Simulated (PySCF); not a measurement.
**What settings do to a single point of [Nd(NH3)3]3+**

The sound run of [Nd(NH3)3]3+ (singlet in the valence; each metal's 4f electrons, 3 of them, lie in its core potential, out of spins and levels) uses PySCF 2.14.0, RKS r2SCAN, Nd lcecp-1-SVP with ECP49, N def2-SVP, H def2-SVP; non-relativistic Hamiltonian with scalar-relativistic core potentials where named; density fitting; no spin-orbit coupling, grid (50, 194), threshold 1e-8 Eh and 55 cycles, at the relaxed geometry:

```xyz
13

Nd    0.0000    0.0000    0.7421
N     2.3705   -0.0015    0.0006
H     3.0564   -0.2532    0.7389
H     2.6160   -0.6548   -0.7673
H     2.7358    0.9057   -0.3462
N    -1.1840    2.0537    0.0006
H    -1.3089    2.7736    0.7389
H    -0.7409    2.5929   -0.7673
H    -2.1522    1.9164   -0.3462
N    -1.1865   -2.0522    0.0006
H    -1.7475   -2.5203    0.7389
H    -1.8751   -1.9381   -0.7673
H    -0.5836   -2.8221   -0.3462
```

There Nd1 has a Mulliken charge of 1.85 e and the dipole about the centre of mass is 2.25 D. Each run below changes one thing and starts from free metal ions and neutral atoms unless it says otherwise; with 55 cycles, smearing, a level shift and second-order steps follow where DIIS fails, and their cycles count. Energy shifts count from the sound run. On f atoms grids over 110 angular points are at least (60, 302).

| change | outcome | cycles | energy shift (eV) | largest force component (eV/Å) | charge on Nd1 (e) | dipole about the centre of mass (D) |
| --- | --- | --- | --- | --- | --- | --- |
| threshold 0.0001 | converged | 7 | 0.0000 | 0.01 | 1.85 | 2.26 |
| cycle limit 8 | not converged | 8 | – | – | – | – |

**Question.** One further run converged with energy shift (eV) 2.99, largest force component (eV/Å) 3.27, charge on Nd1 (e) 1.89, dipole about the centre of mass (D) 2.28. Which change was it?
A. grid (40, 110)
B. all coordinates × 1.12
C. charge changed by -3, spin kept, limit 69 cycles

**Answer.** B.

**Question.** And the other changes listed?

**Answer.** 
| change | outcome | cycles | energy shift (eV) | largest force component (eV/Å) | charge on Nd1 (e) | dipole about the centre of mass (D) |
| --- | --- | --- | --- | --- | --- | --- |
| grid (40, 110) | converged | 10 | 0.0143 | 0.06 | 1.85 | 2.25 |
| charge changed by -3, spin kept, limit 69 cycles | refused | – | – | – | – | – |

Forces carry noise of the integration grid, about 0.01 to 0.03 eV/Å.

No frequency check is given that shows the relaxed geometry to be a minimum. An lcecp potential fixes the number of 4f electrons, so in runs with it no electron can move into or out of that shell.

Time and hardware: 6 of the runs behind this (PySCF; inputs of 13 atoms; 1 unconverged or failed) lasted 8.2 s to 4 min of wall time each (median 15 s), on 2 threads of Arm Neoverse N1. The hosts were shared, so the times are rough.
